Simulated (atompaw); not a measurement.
**LDA (PW92) PAW (atompaw) dataset for lutetium (Lu), scalar-relativistic all-electron reference.**

| Property | Result |
| --- | --- |
| Element | lutetium |
| Generator | atompaw 4.2.0.5 |
| Type | PAW |
| Functional | LDA (PW92) |
| Relativity | scalar-relativistic |
| Frozen core | [Xe] 4f14 |
| Valence charge | 3 |
| Reference configuration | 5d1 6s1 6p1 |
| Partial waves | 6s (bound): rc 2.40 bohr; 6s channel at 1.3 Ry: rc 3.00 bohr; 6p (bound): rc 3.00 bohr; 6p channel at 0.2 Ry: rc 3.00 bohr; 5d (bound): rc 3.00 bohr; 5d channel at 0.35 Ry: rc 2.25 bohr |
| Local potential | troulliermartins scheme with l = 3 at 0 Ry, radius 2.60 bohr |
| Core correction | smooth core density matched at 2.20 bohr |
| Augmentation charge | sinc compensation charge, radius 2.20 bohr; PAW radius 3.00 bohr; waves and projectors: custom rrkj vanderbiltortho |

All-electron outer shells of the reference configuration (LDA (PW92), scalar-relativistic, ld1.x):

```tsv
shell	level (eV)	outermost node (bohr)	outermost maximum (bohr)
5p	-33.26	0.61	1.19
4f	-11.29	–	0.47
6s	-5.69	1.41	2.97
5d	-3.05	0.68	1.82
6p	-2.05	1.72	4.16
```

(1) Does this generation succeed?

Results:

(1) No. atompaw 4.2.0.5 stopped with "atompaw: The overlap operator has at least one negative eigenvalue!": the overlap operator built from these waves and projectors is not positive definite.

The atompaw run behind this lasted 15 s of wall time on one thread (processor not recorded).
